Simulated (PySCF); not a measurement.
A survey of ³¹P NMR shifts

Method: structure optimised with GFN2-xTB, GIAO PBE0/pcSseg-1 shieldings, in PySCF 2.14 (no relativistic terms, one averaged value for each set of equivalent atoms, isolated molecule, one computed conformer).

Shieldings were converted by a linear fit to measured shifts: ³¹P: δ = 270.09 − 0.828σ (rms 18.1 ppm, 64 shifts vs H3PO4, solution or neat liquid). A few per cent of atoms miss by over 2 rms, more outside the fitted compound classes.

(1) Give the ³¹P shifts of `P[Si](P)(Cl)CC(Cl)Cl`, `CC(C)c1pcpc(C#N)p1`.

(2) Order these by ³¹P shift, lowest first.
A. C#CP(C)C(F)(F)C(F)(F)F
B. CCCN(C)[SiH](P)P
C. FC[SiH](P)P
D. CCc1ocpc1Cl
E. Fc1csc(Cl)p1
F. CC1=CP1C(F)(F)C(F)(F)F

Results:

(1) 
```csv
compound,environment,δ (ppm)
P[Si](P)(Cl)CC(Cl)Cl,"phosphorus bonded to Si, 2 H (×2)",-194.6
[CH3:1][CH:2]([CH3:3])[c:4]1[p:5][cH:6][p:7][c:8]([C:9]#[N:10])[p:11]1,"P7: phosphorus bonded to 2 C, in a 6-membered ring",252.4
[CH3:1][CH:2]([CH3:3])[c:4]1[p:5][cH:6][p:7][c:8]([C:9]#[N:10])[p:11]1,"P11: phosphorus bonded to 2 C, in a 6-membered ring",245.9
[CH3:1][CH:2]([CH3:3])[c:4]1[p:5][cH:6][p:7][c:8]([C:9]#[N:10])[p:11]1,"P5: phosphorus bonded to 2 C, in a 6-membered ring",234.6
```

(2) C (-240.1 ppm, phosphorus bonded to Si, 2 H), B (-224.4 ppm, phosphorus bonded to Si, 2 H), F (-165.4 ppm, phosphorus bonded to 3 C, in a 3-membered ring), A (-43.0 ppm, phosphorus bonded to 3 C), D (122.6 ppm, phosphorus bonded to 2 C, in a 5-membered ring), E (157.5 ppm, phosphorus bonded to 2 C, in a 5-membered ring).

Cost: 8 timed runs behind this (PBE0/pcSseg-1 NMR shielding; inputs of 8 to 23 atoms) needed 12 to 95 s of wall time each (median 57 s), on one thread of various AMD EPYC and Arm Neoverse processors (where recorded). Some hosts were shared, so the times are rough.
